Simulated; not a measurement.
The numbers below are computed, except where a source is named.
Q: Lr XIII, configuration [Rn] 5f5. Code: a radial shooting solver on a logarithmic mesh with Libxc functionals. Model: scalar-relativistic Kohn-Sham, BLYP, spin-polarised, spherical densities, finite nucleus; open shells are filled with parallel spins first (spin-orbit coupling, left out, can overturn this in heavy ions); Fermi nuclear charge, rms radius 5.95 fm (estimated from 0.836 A^(1/3) + 0.57 fm). Some entries of the table are withheld. Estimate them.

| orbital | occ. | eigenvalue (eV) | <r^2> (bohr^2) |
|---|---|---|---|
| 1s down | 1 | -154002.4 | 0.0001869 |
| 1s up | 1 | -154002.4 | 0.0001869 |
| 2s up | 1 | -30333.23 | 0.002748 |
| 2s down | 1 | -30333.18 | 0.002748 |
| 2p up | 3 | -24079.47 | 0.002641 |
| 2p down | 3 | -24079.41 | 0.002641 |
| 3s up | 1 | -8110.994 | 0.01768 |
| 3s down | 1 | -8109.798 | 0.01768 |
| 3p up | 3 | -6417.767 | 0.01999 |
| 3p down | 3 | -6416.478 | 0.01999 |
| 3d up | 5 | -5199.273 | 0.01685 |
| 3d down | 5 | -5198.241 | 0.01685 |
| 4s up | 1 | -2375.984 | 0.07965 |
| 4s down | 1 | -2375.237 | 0.07966 |
| 4p up | 3 | -1825.023 | 0.09642 |
| 4p down | 3 | -1824.400 | 0.09640 |
| 4d up | 5 | -1360.551 | 0.1040 |
| 4d down | 5 | -1359.838 | 0.1039 |
| 4f up | 7 | -901.0652 | 0.09667 |
| 4f down | 7 | -899.9265 | 0.09658 |
| 5s up | 1 | -740.4010 | 0.3154 |
| 5s down | 1 | -736.9016 | 0.3143 |
| 5p up | 3 | -559.1467 | 0.4045 |
| 5p down | 3 | -554.8679 | 0.4034 |
| 5d up | 5 | -393.0774 | 0.5155 |
| 5d down | 5 | -388.4564 | 0.5154 |
| 6s up | 1 | -275.8405 | 1.198 |
| 6s down | 1 | -272.6987 | 1.211 |
| 5f up | 5 | (1) | 0.7366 |
| 5f down | 0 | (2) | 0.7445 |
| 6p up | 3 | -218.6130 | 1.605 |
| 6p down | 3 | -216.4157 | 1.626 |
| 6d up | 0 | -163.8412 | 2.265 |
| 6d down | 0 | -162.4708 | 2.298 |
| 7s up | 0 | -140.8602 | 3.867 |
| 7s down | 0 | -140.0573 | 3.903 |

A: 
(1) 5f up eigenvalue (eV): -234.5556
(2) 5f down eigenvalue (eV): -230.0976

Timing: the run behind this needed 0.31 s on one thread (processor not recorded).
